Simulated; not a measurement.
Problem. All-electron atom: Hs4+ in [Rn] 5f14 6d4 (the NIST ground configuration). Calculated with a radial shooting solver on a logarithmic mesh with Libxc functionals: scalar-relativistic Kohn-Sham, PBEsol, spin-polarised, spherical densities, finite nucleus; open shells are filled with parallel spins first (spin-orbit coupling, left out, can overturn this in heavy ions); Fermi nuclear charge, rms radius 5.97 fm (estimated from 0.836 A^(1/3) + 0.57 fm). Some entries of the table are withheld. Estimate them.

| orbital | occ. | eigenvalue (Ry) | <r> (bohr) | <1/r> (bohr^-1) |
|---|---|---|---|---|
| 1s down | 1 | -12797.16 | 0.01051 | 170.5 |
| 1s up | 1 | -12797.16 | 0.01051 | 170.5 |
| 2s up | 1 | -2561.404 | 0.04410 | 40.29 |
| 2s down | 1 | -2561.394 | 0.04410 | 40.29 |
| 2p up | 3 | -1974.765 | 0.04359 | 29.84 |
| 2p down | 3 | -1974.756 | 0.04359 | 29.84 |
| 3s up | 1 | -681.3316 | 0.1147 | 14.50 |
| 3s down | 1 | -681.3280 | 0.1147 | 14.50 |
| 3p up | 3 | -523.8929 | 0.1232 | 11.65 |
| 3p down | 3 | -523.8891 | 0.1232 | 11.65 |
| 3d up | 5 | -420.5678 | 0.1133 | 10.55 |
| 3d down | 5 | -420.5611 | 0.1133 | 10.55 |
| 4s up | 1 | -192.3735 | 0.2450 | 6.351 |
| 4s down | 1 | -192.3656 | 0.2450 | 6.351 |
| 4p up | 3 | -141.3366 | 0.2720 | 5.267 |
| 4p down | 3 | -141.3294 | 0.2720 | 5.267 |
| 4d up | 5 | -101.9863 | 0.2808 | 4.726 |
| 4d down | 5 | -101.9777 | 0.2808 | 4.726 |
| 4f up | 7 | -64.31789 | 0.2679 | 4.376 |
| 4f down | 7 | -64.30975 | 0.2679 | 4.376 |
| 5s up | 1 | -50.05935 | 0.4873 | 2.992 |
| 5s down | 1 | -50.04078 | 0.4874 | 2.992 |
| 5p up | 3 | -33.25566 | 0.5600 | 2.479 |
| 5p down | 3 | -33.23938 | 0.5601 | 2.479 |
| 5d up | 5 | -19.20514 | 0.6369 | 2.105 |
| 5d down | 5 | -19.18853 | 0.6366 | 2.105 |
| 6s up | 1 | -10.88518 | 1.025 | 1.319 |
| 6s down | 1 | -10.79822 | 1.019 | 1.329 |
| 6p up | 3 | -6.64740 | 1.279 | 1.019 |
| 6p down | 3 | -6.48067 | 1.266 | 1.032 |
| 5f up | 7 | (1) | 0.8011 | 1.628 |
| 5f down | 7 | (2) | 0.7954 | 1.636 |
| 6d up | 4 | (3) | 1.751 | 0.7226 |
| 7s up | 0 | -3.20806 | (4) | 0.5628 |
| 6d down | 0 | (5) | 1.751 | 0.7264 |
| 7s down | 0 | -2.99006 | (6) | 0.5521 |
| 7p up | 0 | -2.23653 | 2.883 | 0.4406 |
| 6f up | 0 | -1.35379 | 3.238 | 0.3769 |

Solution. 
(1) 5f up eigenvalue (Ry): -6.33261
(2) 5f down eigenvalue (Ry): -6.29145
(3) 6d up eigenvalue (Ry): -3.34967
(4) 7s up <r> (bohr): 2.274
(5) 6d down eigenvalue (Ry): -3.11557
(6) 7s down <r> (bohr): 2.307

Time and hardware: the calculation behind this took 0.51 s of wall time on one thread (processor not recorded).
